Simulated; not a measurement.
The gradient vanishes at this geometry of C2H8GaN (drawn as C[N](C)[GaH2]) (point group C2v).

```xyz
12

C     -0.7858     0.9579    -0.6772
N     -0.0048    -0.0081     0.0727
C      0.8758    -0.7990    -0.7666
Ga    -0.1183    -0.2087     1.8973
H     -1.4257     0.4632    -1.4342
H     -1.4374     1.5340    -0.0058
H     -0.1361     1.6722    -1.2200
H      1.4469    -1.5162    -0.1610
H      1.5978    -0.1610    -1.3130
H      0.3078    -1.3694    -1.5276
H      0.8126    -1.3102     2.5150
H     -1.1325     0.7452     2.6203
```
Charge 0, spin multiplicity 1.

Q: Is this stationary point a minimum or a saddle point for PBE/def2-TZVP, restricted as run? Give the evidence from the Hessian.

A: Minimum. Vibrational wavenumbers (cm⁻¹): 182, 224, 235, 283, 296, 314 (the lowest ones).
